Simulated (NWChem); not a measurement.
```json
[
 {"": "A", "SMILES": "[NH2][GeH]", "formula": "GeNH3, singlet", "geometry optimised at": "PBE0/def2-SVP"},
 {"": "B", "SMILES": "[Se]=[Cd]", "formula": "CdSe", "geometry optimised at": "PBE0/def2-SVP"},
 {"": "C", "SMILES": "[Au][Cl]", "formula": "AuCl", "geometry optimised at": "PBE0/def2-SVP"},
 {"": "D", "SMILES": "[BeH][NH2]", "formula": "BeNH3", "geometry optimised at": "PBE0/def2-SVP"}
]
```

Problem. Rank by vertical ionisation energy (ΔSCF), lowest first, as NWChem gives it at B3LYP/def2-TZVP; def2 core potentials past Kr.

Solution. B (8.14 eV), A (9.06 eV), D (10.21 eV), C (10.47 eV)
